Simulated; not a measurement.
Reactions of `CC[SiH2][AlH2]`.

Gas-phase electronic energies from the program, PBE0-D4/def2-TZVP geometries. CBS: MP2 limit from def2 TZ/QZ plus the TZ coupled-cluster correction, frozen cores. This one scheme is used for every species. DFT in def2-TZVPP. def2 core potentials past Kr. For Cd, Ga, Sb outer-core shells are correlated without core-valence functions, which leaves a few kJ/mol of doubt a bond. Scalar relativity is left out up to krypton. Each species was taken in one conformer, which may not be the lowest.

```json
{"reaction": "`CC[SiH2][AlH2]` + H₂ → `[AlH2][SiH3]` + `CC`", "ωB97X-V (kcal/mol)": "-9.0", "PBE-D4 (kcal/mol)": "-7.5"}
{"reaction": "`CC[SiH2][AlH2]` + `BO[SiH](C)F` → `CC[SiH](F)[AlH2]` + `BO[SiH2]C`", "ωB97X-V (kcal/mol)": "7.4", "PBE-D4 (kcal/mol)": "7.4"}
{"reaction": "`CC[SiH2][AlH2]` + `[CH3][GaH2]` → `[AlH2][CH2][GaH2]` + `CC[SiH3]`", "ωB97X-V (kcal/mol)": "-5.3", "PBE-D4 (kcal/mol)": "-3.3"}
{"reaction": "`CC[SiH2][AlH2]` + `C[SiH](N)Cl` → `C[SiH](Cl)[NH][AlH2]` + `CC[SiH3]`", "ωB97X-V (kcal/mol)": "-25.5", "PBE-D4 (kcal/mol)": "-21.6"}
{"reaction": "`CC[SiH2][AlH2]` + `O[SiH2]S` → `CC[SiH2]O` + `[AlH2][SiH2]S`", "ωB97X-V (kcal/mol)": "1.3", "PBE-D4 (kcal/mol)": "1.9"}
{"reaction": "`CC[SiH2][AlH2]` + `[SiH3]O[SiH2][SiH3]` → `[AlH2][SiH2]O[SiH3]` + `CC[SiH2][SiH3]`", "ωB97X-V (kcal/mol)": "0.4", "PBE-D4 (kcal/mol)": "0.6"}
{"reaction": "`CC[SiH2][AlH2]` + `[OH][Cd][F]` → `O[SiH2][AlH2]` + `C[CH2][Cd][F]`", "ωB97X-V (kcal/mol)": "-16.2", "PBE-D4 (kcal/mol)": "-16.0"}
{"reaction": "`CC[SiH2][AlH2]` + `BC=C` → `B[C](=C)[AlH2]` + `CC[SiH3]`", "ωB97X-V (kcal/mol)": "-0.7", "PBE-D4 (kcal/mol)": "2.3"}
{"reaction": "`CC[SiH2][AlH2]` + `CB1CC1` → `[AlH2][B]1CC1` + `CC[SiH2]C`", "ωB97X-V (kcal/mol)": "2.0", "PBE-D4 (kcal/mol)": "3.5"}
{"reaction": "`CC[SiH2][AlH2]` + `[GaH2][O][SbH2]` → `CC[SiH2][SbH2]` + `[AlH2][O][GaH2]`", "ωB97X-V (kcal/mol)": "-44.1", "PBE-D4 (kcal/mol)": "-41.8"}
```

(1) Give the CCSD(T)/CBS values in the same order. (Estimate.)

Largest T1 diagnostic: 0.017, for `[OH][Cd][F]`.

## Answers

(1) The calculation gave: -8.1, 7.8, -6.5, -26.3, 1.3, 0.5, -16.9, -0.9, 1.3, -45.6 kcal/mol.

Wall times of runs on species here (2 to 14 atoms): PBE-D4/def2-TZVPP single point (29 runs), 0.1 to 3.9 s each on 2 to 4 threads; wB97X-V/def2-TZVPP single point (29 runs), 0.15 to 13 s each on 2 to 4 threads; PBE0-D4/def2-TZVP relaxation (29 runs), 0.15 s to 3.1 min each on 2 to 4 threads, plus one NVIDIA H100 GPU for one of the runs; PBE0-D4/def2-TZVP vibrational analysis (23 runs), 0.15 s to 3.1 min each on 2 to 4 threads, plus one NVIDIA H100 GPU for one of the runs. They ran on various AMD EPYC, Arm Neoverse and Intel Xeon processors (where recorded). Some hosts and some GPUs were shared with other jobs. The program was a development build.
